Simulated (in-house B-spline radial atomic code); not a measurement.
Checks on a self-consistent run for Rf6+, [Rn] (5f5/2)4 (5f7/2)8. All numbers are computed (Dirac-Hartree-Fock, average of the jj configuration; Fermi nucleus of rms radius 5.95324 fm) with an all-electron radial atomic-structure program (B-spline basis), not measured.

```tsv
orbital	q	ε (Eh)	<1/r>	<r²>	small-component weight
1s1/2	2	-5812.01054	155.764	0.000181325	0.17074
2s1/2	2	-1150.62754	40.6537	0.00261118	0.041339
2p1/2	2	-1114.13505	40.7538	0.0017411	0.041656
2p3/2	4	-849.63088	26.2981	0.00289095	0.033143
3s1/2	2	-307.32052	14.5192	0.017028	0.014433
3p1/2	2	-290.45323	14.4517	0.0150856	0.014431
3p3/2	4	-227.09004	10.6198	0.0210514	0.011935
3d3/2	4	-201.22620	10.5011	0.0155885	0.011791
3d5/2	6	-189.55531	9.8402	0.0171378	0.011218
4s1/2	2	-87.87457	6.20388	0.077158	0.0054601
4p1/2	2	-79.90379	6.10041	0.0757753	0.005367
4p3/2	4	-62.21431	4.82474	0.100045	0.0044633
4d3/2	4	-49.77881	4.6461	0.096593	0.0042243
4d5/2	6	-46.70894	4.41241	0.103908	0.0040106
4f5/2	6	-30.33184	4.17084	0.0921899	0.003638
4f7/2	8	-29.50156	4.08761	0.0952176	0.0035558
5s1/2	2	-23.81769	2.80503	0.312849	0.0019051
5p1/2	2	-20.33814	2.69643	0.330615	0.0018037
5p3/2	4	-15.67507	2.21532	0.433884	0.0014584
5d3/2	4	-10.46080	2.00077	0.512119	0.0012314
5d5/2	6	-9.87328	1.90484	0.553844	0.0011494
5f5/2	4	-3.95641	1.49515	0.884058	0.00074872
5f7/2	8	-3.86584	1.45719	0.9235	0.00071578
6s1/2	2	-6.12049	1.21801	1.40165	0.00051661
6p1/2	2	-4.86418	1.12194	1.62245	0.00045012
6p3/2	4	-3.92570	0.925292	2.19751	0.00033298
```

Electron-electron repulsion V_ee = 13268.1612 hartree.

Q: What total energy follows from the eigenvalues?

A: The eigenvalues count the repulsion twice, so E = Σqε - V_ee = -25416.520 - 13268.161 = -38684.681 hartree; the run printed -38684.681.

Q: Does the Dirac virial theorem hold?

A: For a point nucleus E = -2c²Σq·w, with w the small-component weight. Here Σq·w = 1.0278 and c = 137.0360, so the ratio E/(-2c²Σq·w) is 1.002158; the finite nucleus accounts for the departure from 1.

Q: What diamagnetic shielding (Lamb formula) and susceptibility (Langevin formula) do the radii give?

A: σ = (α²/3)Σq<1/r> = 993.011/(3·137.036²) = 17626 ppm, and χ = -0.79199×10⁻⁶·Σq<r²> = -29.72×10⁻⁶ cm³/mol with Σq<r²> = 37.521 bohr². Both are non-relativistic formulas without the paramagnetism of open shells; for so heavy an element the full relativistic shielding is larger by tens of per cent and can be twice as large.

The run behind this took 0.93 s on one thread (processor not recorded).
